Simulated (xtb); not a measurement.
xtb input (GFN2-xTB):

```bash
xtb mol.xyz --gfn 2 --ohess tight --chrg 0 --uhf 0
```
mol.xyz:
```
19

C     -0.23756952    -1.42090564     0.37488868
C      0.80943937    -0.86242618    -0.69617384
C      1.68944850     0.25079719    -0.13177167
C      1.06007692     1.60628104    -0.02008580
S     -0.40854479     1.68083795     1.16645256
C     -1.64535107     0.83007660     0.16433927
C     -1.57785147    -0.67300710     0.31879636
H      0.18622577    -1.38323377     1.37587488
H     -0.38484789    -2.45545614     0.10878883
H      0.33597831    -0.53580161    -1.61048659
H      1.47149254    -1.69566280    -0.88252309
H      2.50662515     0.32491817    -0.76993647
H      2.13710686    -0.09970735     0.84012640
H      1.81223136     2.34588357     0.41636307
H      0.74969168     1.95151923    -0.99893152
H     -2.60535352     1.22558839     0.45956428
H     -1.46373395     1.07452491    -0.93192308
H     -2.17104355    -1.10185858    -0.49867367
H     -2.13555968    -1.00380016     1.23356406
```

Output:

```
           -------------------------------------------------
          |                Calculation Setup                |
           -------------------------------------------------

           -------------------------------------------------
          |                 G F N 2 - x T B                 |
           -------------------------------------------------

        Reference                      10.1021/acs.jctc.8b01176
      * Hamiltonian:
        H0-scaling (s, p, d)           1.850000    2.230000    2.230000
        zeta-weighting                 0.500000
      * Dispersion:
        s8                             2.700000
        a1                             0.520000
        a2                             5.000000
        s9                             5.000000
      * Repulsion:
        kExp                           1.500000    1.000000
        rExp                           1.000000
      * Coulomb:
        alpha                          2.000000
        third order                    shell-resolved
        anisotropic                    true
        a3                             3.000000
        a5                             4.000000
        cn-shift                       1.200000
        cn-exp                         4.000000
        max-rad                        5.000000

          ...................................................
          :                      SETUP                      :
          :.................................................:
          :  # basis functions                  46          :
          :  # atomic orbitals                  45          :
          :  # shells                           27          :
          :  # electrons                        42          :
          :  max. iterations                   250          :
          :  Hamiltonian                  GFN2-xTB          :
          :  restarted?                      false          :
          :  GBSA solvation                  false          :
          :  PC potential                    false          :
          :  electronic temp.          300.0000000     K    :
          :  accuracy                    1.0000000          :
          :  -> integral cutoff          0.2500000E+02      :
          :  -> integral neglect         0.1000000E-07      :
          :  -> SCF convergence          0.1000000E-05 Eh   :
          :  -> wf. convergence          0.1000000E-03 e    :
          :  Broyden damping             0.4000000          :
          :  net charge                          0          :
          :  unpaired electrons                  0          :
          ...................................................

 iter      E             dE          RMSdq      gap      omega  full diag
   1    -22.4184113 -0.224184E+02  0.351E+00    4.95       0.0  T
   2    -22.4750008 -0.565895E-01  0.203E+00    4.35       1.0  T
   3    -22.4769538 -0.195293E-02  0.879E-01    4.27       1.0  T
   4    -22.4776085 -0.654714E-03  0.277E-01    4.11       1.0  T
   5    -22.4776644 -0.559284E-04  0.123E-01    4.13       1.0  T
   6    -22.4776858 -0.214278E-04  0.325E-02    4.12       1.0  T
[...]
 projected vibrational frequencies (cm⁻¹)
eigval :       -0.00    -0.00    -0.00     0.00     0.00     0.00
eigval :      136.18   174.82   244.32   258.62   309.63   359.34
eigval :      476.88   489.91   677.83   699.26   759.07   811.18
eigval :      844.27   885.62   934.00   965.17   995.24  1040.43
eigval :     1050.59  1116.93  1121.82  1150.45  1170.69  1190.95
eigval :     1216.10  1241.52  1256.70  1273.13  1285.79  1341.70
eigval :     1346.29  1352.17  1367.65  1441.01  1450.91  1477.12
eigval :     1485.10  1489.77  1498.76  2949.56  2953.20  2960.30
eigval :     2963.90  2973.73  2975.46  2983.32  2984.88  2988.33
eigval :     2995.56  2997.51  2999.84
 reduced masses (amu)
   1: 15.81   2: 18.90   3: 15.27   4: 13.19   5: 16.09   6: 10.60   7:  8.45   8: 10.57
   9:  9.39  10: 17.59  11: 11.29  12:  7.96  13:  7.54  14:  9.81  15: 15.03  16: 14.06
  17:  5.85  18:  6.25  19:  6.24  20:  5.93  21:  8.17  22:  6.45  23:  5.93  24:  8.01
  25:  4.52  26:  7.53  27:  3.42  28:  6.94  29:  3.83  30:  3.05  31:  3.87  32:  2.47
  33:  2.77  34:  2.97  35:  2.86  36:  3.82  37:  4.52  38:  4.93  39:  4.52  40:  1.90
  41:  1.88  42:  1.90  43:  1.92  44:  1.91  45:  1.90  46:  1.82  47:  1.84  48:  1.76
  49:  1.91  50:  1.86  51:  1.76  52:  1.66  53:  1.63  54:  1.59  55:  1.62  56:  1.70
  57:  1.72
 IR intensities (km·mol⁻¹)
   1:  0.70   2:  0.10   3:  0.00   4:  0.45   5:  0.38   6:  0.69   7:  1.44   8:  1.83
   9:  0.62  10:  1.78  11:  0.40  12:  0.37  13:  0.94  14:  1.57  15:  1.66  16:  2.85
  17:  5.57  18:  5.39  19:  8.35  20:  5.89  21:  1.12  22:  1.06  23:  1.92  24:  0.64
  25:  0.41  26:  0.36  27:  1.99  28:  1.21  29:  2.52  30:  1.03  31:  1.93  32:  1.94
  33:  2.26  34: 18.15  35: 12.69  36:  2.13  37:  1.10  38:  1.02  39:  0.49  40:  0.20
  41:  1.22  42:  1.13  43:  1.38  44:  4.80  45:  2.35  46: 33.13  47: 17.78  48: 21.86
  49: 18.58  50: 35.72  51: 10.18  52: 33.82  53: 27.49  54: 64.21  55: 61.10  56: 48.49
  57: 26.39
 Raman intensities (Ä⁴*amu⁻¹)
   1:  0.00   2:  0.00   3:  0.00   4:  0.00   5:  0.00   6:  0.00   7:  0.00   8:  0.00
   9:  0.00  10:  0.00  11:  0.00  12:  0.00  13:  0.00  14:  0.00  15:  0.00  16:  0.00
  17:  0.00  18:  0.00  19:  0.00  20:  0.00  21:  0.00  22:  0.00  23:  0.00  24:  0.00
  25:  0.00  26:  0.00  27:  0.00  28:  0.00  29:  0.00  30:  0.00  31:  0.00  32:  0.00
  33:  0.00  34:  0.00  35:  0.00  36:  0.00  37:  0.00  38:  0.00  39:  0.00  40:  0.00
Molecule has no symmetry elements
It seems to be the C1 point group
  41:  0.00  42:  0.00  43:  0.00  44:  0.00  45:  0.00  46:  0.00  47:  0.00  48:  0.00
  49:  0.00  50:  0.00  51:  0.00  52:  0.00  53:  0.00  54:  0.00  55:  0.00  56:  0.00
  57:  0.00
 output can be read by thermo (or use thermo option).
 writing <g98.out> molden fake output.
 recommended (thermochemical) frequency scaling factor: 1.0
           -------------------------------------------------
          |             Thermodynamic Functions             |
           -------------------------------------------------

c1  symmetry found (for desy threshold:  0.10E+00) used in thermo

          ...................................................
          :                      SETUP                      :
          :.................................................:
          :  # frequencies                          51      :
          :  # imaginary freq.                       0      :
          :  linear?                             false      :
          :  only rotor calc.                    false      :
          :  symmetry                               c1      :
          :  rotational number                       1      :
          :  scaling factor                  1.0000000      :
          :  rotor cutoff                   50.0000000 cm⁻¹ :
          :  imag. cutoff                  -20.0000000 cm⁻¹ :
          :.................................................:

    mode    ω/cm⁻¹     T·S(HO)/kcal·mol⁻¹    T·S(FR)/kcal·mol⁻¹   T·S(vib)
   ------------------------------------------------------------------------
       1    136.18    -0.85177 ( 98.22%)    -0.75958 (  1.78%)    -0.85013
       2    174.82    -0.71049 ( 99.34%)    -0.68562 (  0.66%)    -0.71032
       3    244.32    -0.52809 ( 99.82%)    -0.58650 (  0.18%)    -0.52819
       4    258.62    -0.49824 ( 99.86%)    -0.56965 (  0.14%)    -0.49834
   ------------------------------------------------------------------------

   temp. (K)  partition function   enthalpy   heat capacity  entropy
                                   cal/mol     cal/K/mol   cal/K/mol   J/K/mol
 298.15  VIB   17.9                 2776.195     22.201     15.043
         ROT  0.287E+06              888.752      2.981     27.955
         INT  0.515E+07             3664.947     25.182     42.998
         TR   0.121E+28             1481.254      4.968     40.148
         TOT                        5146.2011    30.1505    83.1457   347.8817

       T/K    H(0)-H(T)+PV         H(T)/Eh          T*S/Eh         G(T)/Eh
   ------------------------------------------------------------------------
    298.15    0.820099E-02    0.177042E+00    0.395052E-01    0.137537E+00
   ------------------------------------------------------------------------

         :::::::::::::::::::::::::::::::::::::::::::::::::::::
         ::                  THERMODYNAMIC                  ::
         :::::::::::::::::::::::::::::::::::::::::::::::::::::
         :: total free energy         -22.079160019888 Eh   ::
         ::.................................................::
         :: total energy              -22.216696588760 Eh   ::
         :: zero point energy           0.168840794514 Eh   ::
         :: G(RRHO) w/o ZPVE           -0.031304225642 Eh   ::
         :: G(RRHO) contrib.            0.137536568872 Eh   ::
         :::::::::::::::::::::::::::::::::::::::::::::::::::::

optimized geometry written to: xtbopt.xyz

           -------------------------------------------------
          | TOTAL ENERGY              -22.216696588760 Eh   |
          | TOTAL ENTHALPY            -22.039654800739 Eh   |
          | TOTAL FREE ENERGY         -22.079160019888 Eh   |
          | GRADIENT NORM               0.000261991306 Eh/α |
          | HOMO-LUMO GAP               4.317284546967 eV   |
           -------------------------------------------------

------------------------------------------------------------------------
------------------------------------------------------------------------
 total:
Note: The following floating-point exceptions are signalling: IEEE_UNDERFLOW_FLAG IEEE_DENORMAL
normal termination of xtb
 SCF:
 ANC optimizer:
 analytical hessian:
```
